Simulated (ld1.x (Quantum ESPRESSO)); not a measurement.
# Logarithmic derivatives: protactinium, PAW

```
Element                 : protactinium
Generator               : ld1.x (Quantum ESPRESSO) 7.5
Type                    : PAW
Functional              : LDA (PZ)
Relativity              : scalar-relativistic
Frozen core             : [Xe] 4f14 5d10
Valence charge          : 13
Reference configuration : 5f2 6s2 6p6 6d1 7s1.75 7p0.25
Partial waves           : 6s (bound): rcut 2.25, rcutus 2.45 bohr; 7s (bound): rcut 2.25, rcutus 2.45 bohr; 6p (bound): rcut 2.40, rcutus 3.00 bohr; 7p (bound): rcut 2.40, rcutus 3.00 bohr; 6d (bound): rcut 3.25, rcutus 4.25 bohr; 6d channel at 0.55 Ry: rcut 3.25, rcutus 4.25 bohr; 5f (bound): rcut 1.45, rcutus 1.80 bohr; 5f channel at 0.75 Ry: rcut 1.45, rcutus 1.80 bohr
Local potential         : all-electron potential smoothed inside 2.70 bohr (lloc = -2)
Core correction         : Bessel-smoothed model core inside 1.25 bohr
Augmentation charge     : BESSEL, radius 1.65 bohr
```

The phase is arctan(r·u′/u) with u = r·R(r), unwrapped; energies in Ry, scanned from -5 to 5 Ry. A pole is an energy at which the radial function vanishes at the test radius. The pseudo phase is shifted by a multiple of π to meet the all-electron one at the reference energy, and phase errors are pseudo minus all-electron; the curves can meet again beyond the range given. Levels narrower than the energy grid can be missing from the lists of poles.

```tsv
channel	radius (bohr)	reference energy (Ry)	poles, all-electron	poles, pseudo	unbroken range about the reference energy with phases within 0.05 rad	phase error 1 Ry above the reference energy (rad)
s	4.57	-0.33	-3.38, 0.13, 3.04	-3.38, 0.13, 3.04	above -3.4	+0.000
p	4.57	-0.10	-1.67, 0.87, 4.08	-1.67, 0.86, 3.56	below 1.8	-0.002
d	4.57	-0.20	-0.03, 2.14	0.00, 0.32, 1.38	-0.3 to 0.1	-3.709
f	4.57	-0.21	-0.19, 1.51, 4.17	-0.19, 1.51, 4.22	below 2.6	+0.000
```

The ghost test of this file was not conclusive. Its overlap operator is not positive definite in a basis up to 400 Ry (lowest eigenvalue d -8.05), so the file is unfit for use: the generalised eigenproblem breaks down once the basis is large enough, and its test numbers describe a broken file.

Phases in the f channel:

```tsv
E (Ry)	all-electron	pseudo
-5.00	1.475	1.475
-4.74	1.472	1.472
-4.48	1.470	1.470
-4.22	1.467	1.467
-3.96	1.464	1.464
-3.70	1.460	1.460
-3.44	1.456	1.456
-3.18	1.452	1.452
-2.92	1.447	1.447
-2.66	1.442	1.442
-2.40	1.435	1.435
-2.14	1.428	1.428
-1.88	1.420	1.420
-1.62	1.409	1.409
-1.36	1.397	1.397
-1.10	1.380	1.380
-0.84	1.358	1.358
-0.58	1.323	1.323
-0.32	1.228	1.228
-0.06	-1.847	-1.847
0.20	-2.006	-2.006
0.46	-2.401	-2.401
0.72	-3.775	-3.775
0.98	-4.432	-4.431
1.24	-4.616	-4.616
1.50	-4.709	-4.709
1.76	-4.779	-4.778
2.02	-4.855	-4.854
2.28	-4.981	-4.978
2.54	-5.389	-5.366
2.80	-7.069	-7.022
3.06	-7.580	-7.568
3.32	-7.713	-7.706
3.58	-7.776	-7.771
3.84	-7.816	-7.811
4.10	-7.847	-7.842
4.36	-7.874	-7.868
4.62	-7.901	-7.893
4.88	-7.933	-7.921
```

Time and hardware: the calculation behind this took 6.9 s on one thread (processor not recorded).
